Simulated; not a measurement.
Species: the mendelevium ion Md3+. Configuration: [Xe] 4f14 5d10 5f(up 6.5, down 6.5) 6p6 6s(up 1, down 0) (fractional occupations, a model configuration). All-electron calculation, scalar-relativistic Kohn-Sham, PBEsol, spin-polarised, spherical densities, point nucleus. Program: a radial shooting solver on a logarithmic mesh with Libxc functionals.

Radial electron density D(r) = 4 pi r^2 rho(r):

r (bohr)   D(r) (e/bohr)   spin D(r)
0.0005736          19.37     0.00480
0.0007712          27.71     0.00678
0.001029           38.73     0.00932
0.001383           53.61      0.0126
0.001845           71.77      0.0162
0.00248            93.66      0.0200
0.003308           116.2      0.0228
0.004447           136.8      0.0232
0.005931           149.2      0.0196
0.007975           149.8      0.0115
0.01064            139.7     0.00271
0.01419            130.5     0.00141
0.01907            140.1      0.0172
0.02544            173.1      0.0428
0.0342             202.9      0.0464
0.04562            191.9      0.0109
0.06133            163.0     0.00598
0.0818             178.8      0.0786
0.11               199.0      0.0613
0.1467             152.4    -0.00437
0.1972             132.7       0.151
0.263              149.2      0.0628
0.3536             94.48       0.102
0.4717             54.69       0.362
0.6341             52.80     -0.0432
0.8458             36.12       0.601
1.137              20.09        1.28
1.517              10.67       0.671
2.039              3.643       0.103
2.72              0.6529    -0.00191
3.656            0.04735    -0.00125
4.877           0.001312  -0.0000609

D(r) has 5 maxima, at r = 0.00696, 0.0368, 0.105, 0.251, 0.571 bohr, and minima at 0.0148, 0.0649, 0.182, 0.511 bohr, inside which lie 1.81, 10.67, 30.36, 63.39 electrons.

Run time: the run behind this took 0.61 s of wall time on one thread (processor not recorded).
